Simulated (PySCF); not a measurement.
Isomers of C4H11NSi. Method: PySCF 2.14.0, PBE0-D3(BJ)/def2-SVP geometry optimisation, gas phase. Energies are electronic, without zero-point or thermal terms, for one conformer each. No frequencies were run at this level. Point groups hold within 0.08 Å.

Question: Rank from lowest to highest electronic energy at this level (kJ/mol).
A. `[CH2:1]=[N:2][SiH2:3][CH2:4][CH2:5][CH3:6]` with C1–N2–Si3–C4 120°, N2–Si3–C4–C5 162°, Si3–C4–C5–C6 61°
B. `[CH3:1][N:2]1[CH2:3][CH2:4][CH2:5][SiH2:6]1` with C1–N2–C3–C4 -169°, N2–C3–C4–C5 -41°, C3–C4–C5–Si6 36°, C4–C5–Si6–N2 -19°
C. `[CH3:1][NH:2][Si@@H:3]1[CH2:4][C@H:5]1[CH3:6]` with C1–N2–Si3–C4 -69°
D. `[CH3:1][NH:2][C@@H:3]1[CH2:4][CH2:5][SiH2:6]1` with C1–N2–C3–C4 178°, N2–C3–C4–C5 -83°, C3–C4–C5–Si6 -25°, C4–C5–Si6–C3 20°, N2–C3–Si6–C5 90°
E. `[CH3:1][C@H:2]1[CH2:3][NH:4][SiH2:5][CH2:6]1` with C1–C2–C3–N4 167°, C2–C3–N4–Si5 -27°, C3–N4–Si5–C6 5°, N4–Si5–C6–C2 19°

Answer: E (0.0), B (24.9), A (100.2), C (127.1), D (157.4).

As drawn, the highest has a four-membered ring, which the lowest lacks.

| SMILES | E (Eh) | E rel (kJ/mol) | dipole (D) | point group | A, B, C (MHz) |
| --- | --- | --- | --- | --- | --- |
| C[C@H]1CN[SiH2]C1 | -502.70297 | 0.0 | 0.96 | C1 | 5352, 2202, 1683 |
| CN1CCC[SiH2]1 | -502.69348 | 24.9 | 0.77 | C1 | 4200, 2767, 1806 |
| C=N[SiH2]CCC | -502.66481 | 100.2 | 1.17 | C1 | 8324, 1192, 1136 |
| CN[Si@@H]1C[C@H]1C | -502.65457 | 127.1 | 1.32 | C1 | 7787, 1444, 1364 |
| CN[C@@H]1CC[SiH2]1 | -502.64304 | 157.4 | 1.13 | C1 | 4709, 2187, 1772 |

How do the relative energies change in single points at PBE0/pcSseg-1 (no added dispersion term) on the same geometries?

```csv
SMILES,PBE0-D3(BJ)/def2-SVP (kJ/mol),PBE0/pcSseg-1 (kJ/mol),shift
C[C@H]1CN[SiH2]C1,0.0,0.0,0.0
CN1CCC[SiH2]1,24.9,26.8,+1.9
C=N[SiH2]CCC,100.2,90.3,-9.9
CN[Si@@H]1C[C@H]1C,127.1,120.9,-6.2
CN[C@@H]1CC[SiH2]1,157.4,157.8,+0.4
```

Each column counts from its own lowest isomer. The order is unchanged; the largest shift is 9.9 kJ/mol.

Wall times with 17 atoms in the input: PBE0/pcSseg-1 NMR shielding (5 runs), 12 to 47 s each; PBE0-D3(BJ)/def2-SVP geometry optimisation (5 runs), 28 s to 2.7 min each. They ran on one thread of AMD EPYC 9R45 or Intel Xeon at 2.5 GHz (where recorded). Each time covers all that its run computed. Some hosts were shared, so the times are rough.
